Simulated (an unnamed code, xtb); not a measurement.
System: BrCl (charge 0, triplet). 
Coordinates optimised at B3LYP-D3(BJ)/def2-TZVP (unnamed code):
```
Cl
Br 1 2.5547
```
Charge 0, spin multiplicity 3.

Harmonic wavenumbers from GFN2-xTB (xtb, at its own minimum), cm⁻¹: 230.

Task: Give the harmonic wavenumbers at B3LYP-D3(BJ)/def2-TZVP (unnamed code, finite differences of forces, unscaled).

Result: 256 cm⁻¹. Zero-point energy 0.4 kcal/mol.

Task: From these and the geometry, give the ideal-gas thermochemistry at 298.15 K and 1 atm (rigid rotor, harmonic oscillator).

Result: Point group C∞v, rotational symmetry number 1. Rotational constants 3.153, 3.153 GHz. S(trans) 40.14, S(rot) 17.06, S(vib) 1.69, S(elec, spin only) 2.18, S 61.1 cal/(mol K). H(298) - H(0) 2.37 kcal/mol; G - E(el) -15.5 kcal/mol.
